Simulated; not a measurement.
Reactions of CH₈S₂Si₂, SMILES `CS[SiH2][SiH2]S`.

Isolated molecules relaxed with PBE0-D4/def2-TZVP; ΔE leaves out vibrations. CCSD(T)/CBS is the MP2 limit (def2-TZVPP, def2-QZVPP) plus CCSD(T) − MP2 in def2-TZVPP, frozen cores. This one scheme is used for every species. For Se outer-core shells are correlated without core-valence functions, which leaves a few kJ/mol of doubt a bond. Scalar relativity is left out up to krypton. One conformer a species, not always the lowest.

```csv
reaction,CCSD/CBS(def2) (kcal/mol),CCSD(T)/CBS(def2) (kcal/mol)
`CS[SiH2][SiH2]S` + `C[SeH]` → `C[Se][SiH2]S` + `CS[SiH3]`,-15.8,-15.3
`CS[SiH2][SiH2]S` + H₂O → `O[SiH2]S` + `CS[SiH3]`,-22.7,-21.2
`CS[SiH2][SiH2]S` + CH₄ → `C[SiH2][SiH2]S` + CH₃SH,15.6,16.8
`CS[SiH2][SiH2]S` + `[SiH3]S` → `[SiH3]S[SiH2]S` + `CS[SiH3]`,-14.8,-14.4
`CS[SiH2][SiH2]S` + H₂ → `[SiH3]S` + `CS[SiH3]`,-4.4,-2.2
`CS[SiH2][SiH2]S` + `OCS` → `SCO[SiH2]S` + `CS[SiH3]`,-24.8,-23.9
```

Largest T1 diagnostic: 0.012, for `CS[SiH2][SiH2]S`.

Wall-clock times of runs on species here: PBE0-D4/def2-TZVP vibrational analysis (10 runs), 0.15 s to 2.6 min each. They ran on 2 to 4 threads of various AMD EPYC, Arm Neoverse and Intel Xeon processors (where recorded). Some shared hosts; development build.
